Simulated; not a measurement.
Results of a calculation; reference values are marked as such.
Am0.75+, 94.25 electrons, occupied as [Rn] 5f6.25 6d1 7s1 (fractional occupations, a model configuration). Code: a radial shooting solver on a logarithmic mesh with Libxc functionals. Model: Dirac Kohn-Sham, BLYP, spin-unpolarised, spherical densities, finite nucleus; open shells are shared between the two j in proportion to 2j + 1; Fermi nuclear charge, rms radius 5.9048 fm.

Radial electron density D(r) = 4 pi r^2 rho(r):

r (bohr),D(r) (e/bohr)
0.0005301,11.75
0.0007301,18.14
0.0009974,27.22
0.001374,40.36
0.001892,58.16
0.002605,80.65
0.003559,105.6
0.004901,130.1
0.006749,146.8
0.009294,149.2
0.0127,139.0
0.01749,131.1
0.02408,146.0
0.03316,177.1
0.0453,182.0
0.06239,154.7
0.08592,160.9
0.1183,180.2
0.1616,133.4
0.2226,118.8
0.3065,127.5
0.4222,69.34
0.5767,44.43
0.7942,34.94
1.094,19.24
1.506,11.09
2.058,5.034
2.834,1.668
3.903,0.5969
5.374,0.1661
7.342,0.02156
10.11,0.0008517

D(r) has 4 maxima, at r = 0.00831, 0.0402, 0.113, 0.276 bohr, and minima at 0.0172, 0.0709, 0.199 bohr, inside which lie 2.08, 10.88, 30.26 electrons.

Time and hardware: the run behind this took 0.19 s on one thread (processor not recorded).
